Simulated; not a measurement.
Reactions of C$_{2}$H$_{5}$FGeO (`[CH3][GeH]([F])[CH]=O`).

Program: an electronic-structure code. Geometries: PBE0-D4/def2-TZVP. ΔE: electronic, gas phase. CCSD(T)/CBS is the MP2 limit (def2-TZVPP, def2-QZVPP) plus CCSD(T) − MP2 in def2-TZVPP, frozen cores. This one scheme is used for every species. Functionals use def2-TZVPP. For Ge outer-core shells are correlated without core-valence functions, which leaves a few kJ/mol of doubt a bond. Scalar relativity is left out up to krypton. Each species was taken in one conformer, which may not be the lowest.

| reaction | MP2/CBS(def2) (eV) | PBE0-D4 (eV) | CCSD(T)/CBS(def2) (eV) |
| --- | --- | --- | --- |
| `[CH3][GeH]([F])[CH]=O` + `O=CO` → `O=COC=O` + `[CH3][GeH2][F]` | 0.03 | 0.01 | 0.05 |
| `[CH3][GeH]([F])[CH]=O` + `CBO` → `[CH3][GeH]([OH])[F]` + `CBC=O` | 0.79 | 0.85 | 0.81 |
| `[CH3][GeH]([F])[CH]=O` + `C=CNC` → `CN/C=C/C=O` + `[CH3][GeH2][F]` | -0.62 | -0.70 | -0.54 |
| `[CH3][GeH]([F])[CH]=O` + `CCO` → `CC[O][GeH]([CH3])[F]` + `C=O` | -0.81 | -0.66 | -0.77 |

Largest T1 diagnostic: 0.017, for `O=COC=O`.

Wall-clock times of runs on species here: CCSD(T)/def2-QZVPP single point (2 runs), 7 s to 8 min each. They ran on 2 threads of AMD EPYC (where recorded). Some shared hosts; development build.
